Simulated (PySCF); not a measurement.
## Spinor energies of Hs⁷⁴⁺ (hassium, charge +74)

Start: [Ar] 3d10 4s2 4p4; 4p1/2 filled at m_j = -1/2, +1/2; 4p3/2 filled at m_j = +1/2, +3/2. Calculated with PySCF 2.14 in an even-tempered Gaussian basis (15 s from 16 bohr⁻², ratio 2.8; 14 p from 21 bohr⁻², ratio 2.8; 9 d from 37 bohr⁻², ratio 2.8; 4 f from 86 bohr⁻², ratio 3): generalised Hartree-Fock with the X2C-1e Hamiltonian and a Gaussian nucleus; spin-orbit coupling (SO) screened by Boettger's factors.

| spinor shell | electrons | ε, screened SO (eV) | weight of nominal j (screened SO) | rms radius, screened SO (bohr) |
| --- | --- | --- | --- | --- |
| 1s1/2 | 2 | -179245.4 | 1.000 | 0.0116 |
| 2s1/2 | 2 | -40052.1 | 1.000 | 0.0475 |
| 2p1/2 | 2 | -39020.4 | 1.000 | 0.0390 |
| 2p3/2 | 4 | -30186.9 | 1.000 | 0.0508 |
| 3s1/2 | 2 | -14199.5 | 1.000 | 0.121 |
| 3p1/2 | 2 | -13742.5 | 1.000 | 0.114 |
| 3d3/2 | 4 | -10859.9 | 1.000 | 0.116 |
| 3d5/2 | 6 | -10454.3 | 1.000 | 0.121 |
| 4s1/2 | 2 | -6811.8 | 1.000 | 0.253 |
| 4p1/2 | 2 | -6625.3 | 1.000 | 0.244 |
| 4p3/2 | 2 | -5874.7 | 1.000 | 0.268 |

Problem. Where does 3p3/2 lie, and what is the 3p spin-orbit splitting (screened SO)?

Solution. At -11519.1 eV, 2223.4 eV above 3p1/2.

```
   quantity   screened SO
E (hartree)  -37589.39719
        M_J             2
       ⟨J²⟩         6.001
       ⟨L²⟩         3.647
       ⟨S²⟩         1.685
```

Each row is a mean over spinors that exchange with the open shell spreads, by up to 27.894 eV (4s1/2).

Breit and QED terms are absent; they matter most for the inner s and p1/2 levels.

Densities and radii are taken from the X2C orbitals without a picture-change correction, which distorts them close to the nucleus.

Cost: the PySCF run behind this needed 18 s of wall time on one thread of Arm Neoverse V1. The host was shared with other jobs. Work shared with other runs, such as the integrals, isn't counted.
